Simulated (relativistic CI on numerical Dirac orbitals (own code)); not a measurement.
## Ts⁶⁷⁺: computed level list

Method of calculation: Dirac-Coulomb-Breit CI, orbitals from a KLI potential per configuration, a model potential for QED, unscaled Slater integrals (own radial code, finite nucleus).

Configuration list (outside the closed core [Ar] 3d10): 4s2 4p6 4d10 4f4, 4s2 4p6 4d10 4f3 5s, 4s2 4p5 4d10 4f5, 4s2 4p6 4d10 4f2 5s2, 4s2 4p6 4d10 4f2 5s 5p, 4s 4p6 4d10 4f5, 4s2 4p6 4d9 4f3 5s2, 4s2 4p6 4d10 4f3 5d, 4s2 4p6 4d10 4f2 5p2, 4s2 4p6 4d10 4f3 6s. Levels of other configurations are missing.

The lowest level is 4s2 4p6 4d10 4f4 3H_4, with 41 % of that term; Hund's rules for 4s2 4p6 4d10 4f4 give 5I with J = 4, of which the calculation keeps J, while another term leads.

```csv
No.,Configuration,Term,J,E (cm⁻¹),%,Landé g,Lifetime (s)
1,4s2 4p6 4d10 4f4,3H,4,0,41,0.802,
2,4s2 4p6 4d10 4f4,3F,2,66484,40,0.846,1.47e+01
3,4s2 4p6 4d10 4f4,3P,0,218138,61,,5.50e-02
4,4s2 4p6 4d10 4f4,5I,5,403698,62,0.949,4.75e-07
5,4s2 4p6 4d10 4f4,5I,4,439223,38,0.935,6.30e-07
6,4s2 4p6 4d10 4f4,5F,1,458649,55,0.289,9.47e-07
7,4s2 4p6 4d10 4f4,3K,6,464307,44,0.955,3.00e-04
8,4s2 4p6 4d10 4f4,3L,7,469274,39,0.969,7.39e-01
9,4s2 4p6 4d10 4f4,3M,8,472695,36,0.979,3.95e+00
10,4s2 4p6 4d10 4f4,3G,3,475625,48,0.925,1.55e-06
11,4s2 4p6 4d10 4f4,5G,2,481105,37,0.787,1.10e-06
12,4s2 4p6 4d10 4f4,3F,3,491421,36,1.074,4.76e-07
13,4s2 4p6 4d10 4f4,3P,2,508816,30,1.251,3.09e-06
14,4s2 4p6 4d10 4f4,3I,5,531914,25,1.028,8.14e-06
15,4s2 4p6 4d10 4f4,3F,4,572972,30,1.087,1.20e-05
16,4s2 4p6 4d10 4f4,5D,1,608867,54,1.489,6.75e-07
17,4s2 4p6 4d10 4f4,3H,6,639806,28,1.023,1.58e-04
18,4s2 4p6 4d10 4f4,3G,4,644559,26,1.045,1.33e-05
19,4s2 4p6 4d10 4f4,3F,3,683878,29,1.102,3.50e-05
20,4s2 4p6 4d10 4f4,3H,5,684673,28,1.056,1.21e-05
21,4s2 4p6 4d10 4f4,5D,2,687372,25,1.200,7.72e-06
22,4s2 4p6 4d10 4f4,5I,6,840531,66,1.025,2.71e-07
23,4s2 4p6 4d10 4f4,5I,7,876182,43,1.038,5.09e-07
24,4s2 4p6 4d10 4f4,3M,8,888436,39,1.046,5.56e-07
25,4s2 4p6 4d10 4f4,5I,5,899638,23,1.079,3.60e-07
26,4s2 4p6 4d10 4f4,3H,4,900207,24,0.989,2.81e-07
27,4s2 4p6 4d10 4f4,5F,2,911707,61,0.980,3.42e-07
28,4s2 4p6 4d10 4f4,3G,3,916832,42,0.962,3.63e-07
29,4s2 4p6 4d10 4f4,3M,9,927711,74,1.025,8.11e-07
30,4s2 4p6 4d10 4f4,3P,1,929959,62,0.997,5.12e-07
31,4s2 4p6 4d10 4f4,5S,2,932640,44,1.328,4.06e-07
32,4s2 4p6 4d10 4f4,3L,8,936280,57,1.005,1.72e-06
33,4s2 4p6 4d10 4f4,3F,4,945394,41,1.200,5.57e-07
34,4s2 4p6 4d10 4f4,3I,6,955058,39,1.018,9.10e-07
35,4s2 4p6 4d10 4f4,3P,0,956979,89,,1.38e-06
36,4s2 4p6 4d10 4f4,3H,5,958522,33,1.020,7.62e-07
37,4s2 4p6 4d10 4f4,5G,4,959937,44,1.099,3.61e-07
38,4s2 4p6 4d10 4f4,3F,2,961672,37,0.714,3.81e-07
39,4s2 4p6 4d10 4f4,3I,7,967750,33,1.023,1.27e-06
40,4s2 4p6 4d10 4f4,3F,3,970099,35,1.160,7.75e-07
41,4s2 4p6 4d10 4f4,1I,6,979033,34,1.052,1.22e-06
42,4s2 4p6 4d10 4f4,1N,10,989510,62,1.026,5.89e-04
43,4s2 4p6 4d10 4f4,3H,4,1011369,40,1.084,6.09e-07
44,4s2 4p6 4d10 4f4,3H,5,1014976,32,1.055,9.63e-07
45,4s2 4p6 4d10 4f4,3K,6,1023310,42,1.055,6.76e-07
46,4s2 4p6 4d10 4f4,5D,2,1036666,57,1.296,3.97e-07
47,4s2 4p6 4d10 4f4,3H,5,1042201,30,1.105,8.58e-07
48,4s2 4p6 4d10 4f4,3G,4,1043583,50,0.977,1.08e-06
49,4s2 4p6 4d10 4f4,3F,3,1043891,46,1.073,7.01e-07
50,4s2 4p6 4d10 4f4,1L,8,1047558,54,1.039,3.86e-06
51,4s2 4p6 4d10 4f4,3G,3,1053424,34,1.038,1.32e-06
52,4s2 4p6 4d10 4f4,3K,7,1066879,52,1.060,1.20e-06
53,4s2 4p6 4d10 4f4,5D,0,1070305,58,,2.69e-07
54,4s2 4p6 4d10 4f4,3H,5,1100060,40,0.987,9.52e-07
55,4s2 4p6 4d10 4f4,1I,6,1105774,51,1.019,4.00e-06
56,4s2 4p6 4d10 4f4,3G,3,1110887,44,0.994,5.91e-07
57,4s2 4p6 4d10 4f4,3G,4,1120256,29,1.031,1.18e-06
58,4s2 4p6 4d10 4f4,3P,2,1122305,32,1.086,2.02e-06
59,4s2 4p6 4d10 4f4,3P,1,1145946,44,1.056,5.33e-07
60,4s2 4p6 4d10 4f4,3H,4,1190757,48,0.952,5.77e-07
61,4s2 4p6 4d10 4f4,3F,2,1207704,55,0.979,4.29e-07
62,4s2 4p6 4d10 4f4,3H,6,1222959,68,1.123,1.14e-06
63,4s2 4p6 4d10 4f4,1G,4,1268807,48,1.065,3.27e-06
64,4s2 4p6 4d10 4f4,5I,7,1300192,47,1.072,2.19e-07
65,4s2 4p6 4d10 4f4,5I,8,1322436,47,1.089,3.09e-07
66,4s2 4p6 4d10 4f4,1D,2,1370497,39,1.105,1.51e-06
67,4s2 4p6 4d10 4f4,3L,9,1371565,74,1.073,5.21e-07
68,4s2 4p6 4d10 4f4,3G,4,1377175,40,1.039,2.30e-07
69,4s2 4p6 4d10 4f4,5F,5,1378618,28,1.110,2.40e-07
70,4s2 4p6 4d10 4f4,3D,1,1385815,56,0.680,2.58e-07
```

Energies count from the lowest computed level; lifetimes are radiative, by E1, M1, E2, M2 decay to levels of this space only.

The mean weight of the leading LS term, summed over parents, in these 70 levels is 44 %, and that of the leading jj configuration (from the same eigenvectors) 98 %, so jj coupling describes them better and the LS labels are nominal.

At this charge energies of transitions that change n are usually good to better than 1 %, and those within a shell (Δn = 0) to a few per cent.

LS names give the leading component of a level, which can be under half, so a name can repeat, a term be missing and a line seem to break the LS rules.

Cost: the run behind this took 1.8 s on one thread (processor not recorded).
